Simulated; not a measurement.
Consider the redistribution: `C[NH][SnH]([F])[O]C` + `N[SiH](F)Cl` → `C[O][SnH]([F])[Cl]` + `CN[SiH](N)F`.

Gas-phase electronic energies from the program, PBE0-D4/def2-TZVP geometries. CCSD(T)/CBS adds triple-zeta CCSD(T) − MP2 to the extrapolated MP2 energy (def2 sets, frozen cores). Functionals use def2-TZVPP. Elements past krypton have def2 core potentials. For Sn outer-core shells are correlated without core-valence functions, which leaves a few kJ/mol of doubt a bond. Each species was taken in one conformer, which may not be the lowest.

`C[NH][SnH]([F])[O]C`:

```xyz
14

C     1.917    0.868   -1.018
N     0.859    0.848   -0.021
Sn   -1.040    0.511   -0.545
F    -0.797   -0.729   -1.993
O    -1.895   -0.422    0.930
C    -1.252   -1.500    1.577
H     2.018    1.823   -1.551
H     2.879    0.644   -0.545
H     1.734    0.090   -1.761
H     0.983    1.553    0.690
H    -2.135    1.699   -1.059
H    -1.373   -2.432    1.013
H    -1.716   -1.630    2.559
H    -0.180   -1.323    1.725
```

`N[SiH](F)Cl`:

Cartesian coordinates in Å:
```
N -0.863 0.323 -0.548
Si 0.484 -0.297 0.252
F 0.256 -0.590 1.802
Cl 1.966 1.101 0.162
H -1.109 1.298 -0.510
H -1.639 -0.262 -0.809
H 0.905 -1.573 -0.348
```

`C[O][SnH]([F])[Cl]`:

Cartesian coordinates in Å:
```
C -0.684 -1.305 -0.219
O 0.287 -0.467 -0.818
Sn 0.778 1.225 -0.029
F -0.807 2.290 -0.012
Cl 1.259 0.894 2.201
H -0.718 -2.230 -0.798
H -1.679 -0.849 -0.234
H -0.428 -1.557 0.816
H 1.991 1.999 -0.907
```

`CN[SiH](N)F`:

Cartesian coordinates in Å:
```
C -1.021 0.587 1.534
N -0.608 0.421 0.158
Si 0.557 -0.671 -0.402
N 1.119 -0.113 -1.907
F 0.047 -2.158 -0.722
H -1.120 1.645 1.796
H -0.264 0.159 2.196
H -1.971 0.089 1.758
H -1.239 0.826 -0.516
H 1.522 -0.849 0.710
H 1.495 -0.754 -2.585
H 1.482 0.818 -2.020
```

(1) Is it downhill or uphill in electronic energy at CCSD(T)/CBS, and by how much? (Best estimate.)

(2) What do these levels give: B2PLYP, HF/def2-TZVPP, SCS-MP2/def2-TZVPP, MP2/def2-QZVPP, MP2/CBS(def2), CCSD/CBS(def2)? (An estimate is asked.)

Largest T1 diagnostic among the species: 0.014.

Answers

(1) The calculation gave: Downhill: ΔE = -13.7 kcal/mol.

(2) The calculation gave: B2PLYP -14.6, HF/def2-TZVPP -17.3, SCS-MP2/def2-TZVPP -13.5, MP2/def2-QZVPP -13.3, MP2/CBS(def2) -13.2, CCSD/CBS(def2) -14.2 kcal/mol.

In def2-TZVPP, CCSD(T) changes the Hartree–Fock value by +3.8 kcal/mol (the triples alone add +0.5 kcal/mol) and MP2 changes it by +4.3 kcal/mol.

Wall times of runs on species here (7 to 14 atoms): PBE0-D4/def2-TZVPP single point (4 runs), 1.6 to 4.6 s each on 2 to 4 threads, plus one NVIDIA H100 GPU for one of the runs; MP2/def2-QZVPP single point (4 runs), 4.8 to 24 s each on 2 to 4 threads, plus one NVIDIA H100 GPU for one of the runs; PBE0-D4/def2-TZVP relaxation (4 runs), 15 to 86 s each on 2 to 4 threads, plus one NVIDIA H100 GPU for one of the runs; CCSD(T)/def2-TZVPP single point (4 runs), 7.5 s to 2.5 min each on 2 to 4 threads, plus one NVIDIA H100 GPU for one of the runs; PBE0-D4/def2-TZVP vibrational analysis (3 runs), 85 s to 2.3 min each on 2 to 4 threads. They ran on AMD EPYC 7R13 or Intel Xeon 6975P-C (where recorded). Some hosts and some GPUs were shared, so the times are rough. The program was a development build.
